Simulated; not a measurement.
Consider the formal exchange of groups at the Si–Al bond: `CC[SiH2][AlH2]` + `C#CSC` → `CC[SiH3]` + `CSC#[C][AlH2]`.

Calculated with an electronic-structure code (gas phase, PBE0-D4/def2-TZVP geometries, no zero-point term in ΔE). CBS: MP2 limit from def2 TZ/QZ plus the TZ coupled-cluster correction, frozen cores. DFT in def2-TZVPP. One conformer a species, not always the lowest.

Is it downhill or uphill in electronic energy at CCSD(T)/CBS, and by how much? (Best estimate.)

The program gave: Downhill: ΔE = -77.8 kJ/mol.

What do these levels give: ωB97M-V, PBE0, HF/def2-TZVPP, SCS-MP2/def2-TZVPP, CCSD/def2-TZVPP, SCS-MP2/def2-QZVPP? (Best estimate.)

The program gave: ωB97M-V -81.6, PBE0 -70.6, HF/def2-TZVPP -90.9, SCS-MP2/def2-TZVPP -88.3, CCSD/def2-TZVPP -78.6, SCS-MP2/def2-QZVPP -87.6 kJ/mol.

Largest T1 diagnostic among the species: 0.013.

Wall-clock times of runs on species here: PBE0-D4/def2-TZVP vibrational analysis (2 runs), 93 s to 1.7 min each. They ran on 2 threads of Arm Neoverse V1 (where recorded). Some shared hosts; development build.
